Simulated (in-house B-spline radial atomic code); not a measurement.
# RPA and G0W0 on PBE0: neutral copernicium

Configuration [Rn] 5f14 6d10 7s2, mean-field start PBE0. Computed with an all-electron radial atomic-structure program (B-spline basis): all electrons, scalar-relativistic (spin-free one-electron X2C), finite nucleus, each spin shell either full or empty, empty states to l = 9 with an (l + 1/2)⁻⁴ tail; G0W0 by contour deformation at full frequency.

Without the two-electron picture change, the correlation of inner shells comes somewhat too large for so heavy an element.

Command:
```bash
python run_gw.py task.json out
```
Settings (radii: box in bohr, nucleus in fm):
```
Z                        112
electrons                112
configuration            [Rn] 5f14 6d10 7s2
hamiltonian              x2c
method                   pbe0
lmax                     9
rms_radius               6.07159
spin_polarised           False
box_radius               40
intervals                71
ion_configuration        [Rn] 5f14 6d10 7s1
```

Run time, properties included: 24 s on 1 thread of Arm Neoverse V1 (shared host).

Energies (hartree):

| term | value |
| --- | --- |
| mean-field total | -47024.81801 |
| Hartree-Fock functional on these orbitals | -47009.92944 |
| direct second order | -12.373 |
| second-order exchange | 2.9585 |
| SOSEX correction | 2.786 |

Problem. What is the RPA correlation energy, and what remains with SOSEX?

Solution. RPA gives -10.845 hartree (-2.63 eV per electron); RPA + SOSEX gives -8.0586, and the second-order doubles -9.4144 hartree (no singles). RPA lacks exchange-type terms and so overcorrelates at short range.

Quasi-particle levels (eV):

```
level  occupied  mean field  Σx - vxc     Σc  QP weight     G0W0
   6d       yes      -9.583     -3.77      ?          ?        ?
   7s       yes     -10.153     -2.05  -1.41      0.914  -13.614
```

G0W0 = mean field + (Σx - vxc) + Σc, with Σc (partial-wave tail included) taken at the quasi-particle energy. Only the outer levels were computed. Levels of low weight are left out.

Problem. Where does G0W0 put 6d?

Solution. At -13.213 eV, with Σc = 0.14 eV and a quasi-particle weight of 0.875.

Problem. What does it cost to remove one electron (to [Rn] 5f14 6d10 7s1) by differences of total energies, each species on its own start (correlation terms add to the Hartree-Fock functional)?

Solution. PBE0 12.958 eV, Hartree-Fock functional 11.391 eV, + RPA 13.526 eV, + RPA + SOSEX 13.124 eV, + second order 15.064 eV.
